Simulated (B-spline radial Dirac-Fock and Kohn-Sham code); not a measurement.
# Atomic SCF run for Am

ΔSCF core binding energies without Breit or QED terms, calculated with an atomic code on a B-spline grid. Keys: rel is the Hamiltonian (dirac, or spin-free x2c and nr, where L3 and M5 stand for the whole 2p and 3d shells), method is hf or an exchange,correlation pair (spin-unpolarised, also for the hole states), nuc the nuclear model, radius_factor scales its radius, rmax is the box in bohr, h the logarithmic mesh step, order the B-spline order, points the quadrature points per cell, c_factor scales the speed of light, and damp, ndamp, maxit and tol steer the iteration. The run stops when the commutator error falls below 10·tol·max(1, Z/10), or the numerical noise floor, and the energy has settled to about 1e-8 Ha; the virial ratio is −V/T.

Input (task.json):

```json
{"items": [{"Z": 95, "q": 0, "cfg": [[1, 0, 2], [2, 0, 2], [2, 1, 6], [3, 0, 2], [3, 1, 6], [3, 2, 10], [4, 0, 2], [4, 1, 6], [4, 2, 10], [4, 3, 14], [5, 0, 2], [5, 1, 6], [5, 2, 10], [5, 3, 7], [6, 0, 2], [6, 1, 6], [7, 0, 2]], "A": 243, "rrms": 5.9048, "do": "settings", "holes": ["K", "L3", "M5"],
  "settings": [{"rel": "dirac", "method": "hf", "nuc": "fermi", "radius_factor": 1.0, "rmax": 45.0, "h": 0.3, "order": 5, "points": 10, "c_factor": 1.0, "maxit": 60, "damp": 0.5, "ndamp": 3, "tol": 1e-08}]}]}
```

Command: `python xray2_run.py task.json out`

Ground-state iterations:

```
iter   energy (Ha)        error
   1   -30464.47631185  4.20e+00
   2   -30474.13667096  5.97e-01
   3   -30480.87687928  1.71e-01
   4   -30481.52712643  7.12e-02
   5   -30481.64668693  2.69e-02
   6   -30481.66000836  8.82e-03
   7   -30481.66169046  4.17e-03
   8   -30481.66244816  2.18e-03
   9   -30481.66260768  2.00e-04
  10   -30481.66261139  4.65e-05
  11   -30481.66261158  1.22e-05
  12   -30481.66261159  9.07e-07
```

The ground state converged in 12 iterations, with total energy -30481.66261 Ha, virial ratio 1.80389 and highest orbital energy -5.20 eV. ΔSCF binding energies: K (1s) 125797.5 eV, L3 (2p3/2) 18577.8 eV, M5 (3d5/2) 3903.9 eV.
